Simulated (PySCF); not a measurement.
CH8O2PSi3 (doublet state).
Geometry (GFN2-xTB, Å), atoms numbered from 1 in this order:
```
atom  x, y, z in Å
O1     0.6038   -1.1510   -1.6449
C2     1.6546   -0.5679   -1.6132
O3     2.2139    0.1037   -0.6889
Si4    1.6483    0.4552    0.8847
P5    -0.5436    0.2895    0.9933
Si6   -1.2170    1.7345   -0.5651
Si7   -1.0401   -1.7597    0.1530
H8     2.3074   -0.5410    1.7182
H9     2.1714    1.8063    1.0037
H10   -2.6770    1.6878   -0.5306
H11   -0.7124    3.0483   -0.1609
H12   -0.7354    1.4312   -1.9147
H13   -2.0326   -2.1944    1.1549
H14    0.0989   -2.6605    0.2946
H15   -1.7447   -1.6741   -1.1174
```

The hyperfine couplings belong to this conformer and change with its torsions.

As a line formula: `O=[C]O[SiH2]P([SiH3])[SiH3]` [radical].

Computed, not measured: UKS B3LYP, pcH-1 on C H O P Si, non-relativistic, mean-field spin-orbit, GIAO in PySCF. One conformer (not necessarily the lowest) at the GFN2-xTB geometry, without solvent, vibrations or thermal averaging. The geometry wasn't refined by DFT: couplings that depend on bond lengths, twists or pyramidal angles can differ widely from those at the functional's own minimum. No stability test was run, so a lower SCF solution isn't excluded.

Q: What is the g tensor, term by term?

A: 
| Δg (ppm) | 1 | 2 | 3 |
| --- | --- | --- | --- |
| relativistic mass correction | -241 | -241 | -241 |
| gauge correction | 42 | 9 | -158 |
| orbital Zeeman/spin–orbit | -4369 | -342 | 2071 |
| total | -4569 | -575 | 1672 |

So g = 1.99775, 2.00174, 2.00399 and g_iso = 2.00116; the tensor is rhombic: the two nearest values differ by 36 % of g3 − g1. 

Q: Average each term over the three axes. Which is largest in size?

A: The orbital-Zeeman/spin–orbit term -880, the mass correction -241 and the gauge correction -36 ppm, for a total of -1157 ppm. The orbital-Zeeman/spin–orbit term is the largest in size. The mass correction is the same along every axis, so the anisotropy comes from the other two: their spans along these axes are 200 (gauge) and 6440 ppm (orbital Zeeman/spin–orbit).

Q: What effective moment and Curie constant follow for a powder?

A: With the mean of g² = 4.0047 and S(S+1) = 0.75: μ_eff = √(⟨g²⟩S(S+1)) = 1.733 μB and χT = 0.12505·⟨g²⟩·S(S+1) = 0.376 cm³ K/mol (cgs; spin-Hamiltonian part alone).

Q: What are the electron Larmor frequencies g μB B/h along the three axes at 350 mT?

A: 9.7864, 9.8059, 9.8169 GHz for g1, g2 and g3, a range of 30.6 MHz.

Q: In a frozen sample, at which fields do the three g values resonate at 9.5, 34, 94 and 263 GHz (hyperfine left aside), and which band first spreads them over more than twice a line width of 1.0 mT?

A: 
```
band    GHz  B(g3) mT  B(g2) mT  B(g1) mT  spread mT
   X    9.5    338.70    339.08    339.76       1.06
   Q   34.0   1212.19   1213.55   1215.98       3.79
   W   94.0   3351.36   3355.12   3361.82      10.47
   J  263.0   9376.67   9387.19   9405.96      29.29
```

The spread grows in proportion to the frequency. Q band is the first where it exceeds 2.0 mT.

The Mulliken spin populations are largest on C2 (+0.71) and O1 (+0.17).

The HOMO–LUMO gaps are 5.46 eV among the α and 4.31 eV among the β orbitals.

Run time: the PySCF run behind this (15 atoms in its input) took 2.1 min (wall time) on one thread of Arm Neoverse V1, with a peak memory of 1.1 GiB. The host was shared, so the time is rough.
